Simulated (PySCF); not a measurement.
Geometry (Å), atoms numbered from 1 in this order:
```xyz
11

Au   -0.0193    0.0129   -1.3294
N     0.0045   -0.0066    0.8360
C     0.0233   -0.0169    1.9892
C     0.0439   -0.0319    3.4369
H     0.2646    0.9751    3.8186
H     0.8168   -0.7282    3.7924
H    -0.9343   -0.3552    3.8206
Si   -0.0443    0.0337   -3.6553
H     1.2958    0.3606   -4.2507
H    -1.0038    1.0454   -4.2149
H    -0.4472   -1.2890   -4.2435
```

Geometry: PBE0-D3(BJ)/def2-SVP; GIAO absolute shieldings from PySCF 2.14, gas phase, scalar relativity only through the core potential, averaged over equivalent atoms.

At KT2/pcSseg-1 (def2-TZVP on Au) (145 basis functions, 18 s wall time on 1 thread of an Arm Neoverse V2, shared host):
| atoms | σ (ppm) |
| --- | --- |
| N2 | 41.4 |
| C3 | 82.9 |
| C4 | 181.8 |
| H9/H10/H11 | 27.77 |
| H5/H6/H7 | 29.10 |
| Si8 | 466.7 |

Question: What do these become at PBE0/pcSseg-1 (def2-TZVP on Au)?

Answer: 
```csv
atoms,σ at PBE0/pcSseg-1 (def2-TZVP on Au),change
N2,23.3,-18.1
C3,70.2,-12.7
C4,183.4,+1.6
H9/H10/H11,27.95,+0.18
H5/H6/H7,29.18,+0.08
Si8,457.7,-9.0
```

The largest change is at N2 (nitrogen bonded to C, Au). Cost: 145 basis functions, 14 s wall time on 1 thread of an Arm Neoverse V2, shared host.

Au is described by an effective core potential, so it has no shielding of its own here; spin–orbit effects on the atoms bonded to it, which can be large, are absent, and the values of these neighbours are rough.
